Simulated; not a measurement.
Ionisation ladder of bohrium, from Bh I to Bh XVI. Each ion is in the ground configuration listed by NIST, and IE = E(next ion) - E(this ion). Calculated with a radial shooting solver on a logarithmic mesh with Libxc functionals: Dirac Kohn-Sham, relativistic LDA (MacDonald-Vosko exchange, VWN5 correlation), spin-unpolarised, spherical densities, finite nucleus; open shells fill j = l - 1/2 first; Fermi nuclear charge, rms radius 5.97 fm (estimated from 0.836 A^(1/3) + 0.57 fm).

species      configuration  E (hartree)  IE, Delta-SCF (eV)  -e(HOMO) (eV)   HOMO  <r> HOMO (bohr)  IE, NIST (eV)       kind  error (eV)
Bh I     [Rn] 5f14 6d5 7s2  -41650.1777               7.760          3.688  6d5/2             2.34            7.7  semi-emp.      +0.060
Bh II    [Rn] 5f14 6d4 7s2  -41649.8925              18.712         13.903  6d3/2             1.99           17.5  semi-emp.      +1.212
Bh III   [Rn] 5f14 6d4 7s1  -41649.2049              26.811         22.583  6d3/2             1.92           26.7  semi-emp.      +0.111
Bh IV        [Rn] 5f14 6d4  -41648.2196              37.641         31.889  6d3/2             1.86           37.3  semi-emp.      +0.341
Bh V         [Rn] 5f14 6d3  -41646.8363              49.668         43.529  6d3/2             1.78           49.0  semi-emp.      +0.668
Bh VI        [Rn] 5f14 6d2  -41645.0110              62.389         55.922  6d3/2             1.71           62.1  semi-emp.      +0.289
Bh VII       [Rn] 5f14 6d1  -41642.7183              75.702         68.955  6d3/2             1.65           74.9  semi-emp.      +0.802
Bh VIII          [Rn] 5f14  -41639.9363              131.95         120.57  5f7/2            0.828            134     theory        -2.1
Bh IX            [Rn] 5f13  -41635.0872              155.32         139.31  6p3/2             1.30            148     theory        +7.3
Bh X             [Rn] 5f12  -41629.3795              179.54         158.52  6p3/2             1.27            178     theory        +1.5
Bh XI            [Rn] 5f11  -41622.7814              204.58         178.32  6p3/2             1.24            198     theory        +6.6
Bh XII           [Rn] 5f10  -41615.2633              230.38         198.68  6p3/2             1.21            228     theory        +2.4
Bh XIII           [Rn] 5f9  -41606.7968              256.92         219.58  6p3/2             1.19            255     theory        +1.9
Bh XIV            [Rn] 5f8  -41597.3551              284.17         240.99  6p3/2             1.17            281     theory        +3.2
Bh XV             [Rn] 5f7  -41586.9122              312.09         262.90  6p3/2             1.15            318     theory        -5.9
Bh XVI            [Rn] 5f6  -41575.4432              346.29         285.30  6p3/2             1.13            337     theory        +9.3

Reference values: NIST Atomic Spectra Database (exp. = measured, semi-emp. = semi-empirical, theory = theoretical value adopted there). The ionisation energy per charge of the ion left behind rises most, in proportion, at Bh VIII ([Rn] 5f14), from 10.815 to 16.494 eV. Against the entries that are not theoretical the mean signed error is +1.7 % and the largest +6.9 %. Spin polarisation and multiplet splitting are left out, so open shells lie too high by an amount that depends on their filling.

Beside tabulated values, note that spin-unpolarised runs miss the spin-polarisation part of the exchange energy of open shells.

Run times: 17 timed runs behind this needed 0.17 to 2.9 s of wall time each (median 0.19 s), on one thread (processor not recorded).
